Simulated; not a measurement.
Reactions of `N#[C][SnH2][F]`.

Program: an electronic-structure code. Geometries: PBE0-D4/def2-TZVP. ΔE: electronic, gas phase. CCSD(T)/CBS is the MP2 limit (def2-TZVPP, def2-QZVPP) plus CCSD(T) − MP2 in def2-TZVPP, frozen cores. This one scheme is used for every species, atoms too. Functionals use def2-TZVPP. Open shells (•) are unrestricted, without spin–orbit coupling. Spin–orbit coupling would lower the free atoms: a little for F. def2 core potentials past Kr. For Se, Sn outer-core shells are correlated without core-valence functions, so the limit isn't a true one: a few kJ/mol of doubt a bond, and 10 to 20 or more in all where bonds break to atoms. Scalar relativity is left out up to krypton. One conformer a species, not always the lowest.

```json
{"reaction": "`N#[C][SnH2][F]` + `OC(O)O` → `N#COC(O)O` + `[F][SnH3]`", "PBE-D4 (kcal/mol)": "18.3"}
{"reaction": "`N#[C][SnH2][F]` + `C[SeH]` → `N#CC[SeH]` + `[F][SnH3]`", "PBE-D4 (kcal/mol)": "7.2"}
{"reaction": "`N#[C][SnH2][F]` → F• + `N#[C][SnH2]`•", "PBE-D4 (kcal/mol)": "118.3"}
{"reaction": "`N#[C][SnH2][F]` + H₂ → `[F][SnH3]` + `C#N`", "PBE-D4 (kcal/mol)": "-0.2"}
```

(1) Give the CCSD(T)/CBS values in the same order. (Estimate.)

Largest T1 diagnostic: 0.018, for `N#[C][SnH2]`•.

## Answers

(1) The program gave: 27.3, 11.3, 120.3, 1.0 kcal/mol.

Wall-clock times of runs on species here (2 to 9 atoms): PBE-D4/def2-TZVPP single point (9 runs), 0.1 to 2.4 s each; PBE0-D4/def2-TZVP vibrational analysis (9 runs), 0.15 to 93 s each. They ran on 2 to 4 threads of AMD EPYC 7R13 or Arm Neoverse V2 (where recorded). Some hosts were shared, so the times are rough. The program was a development build.
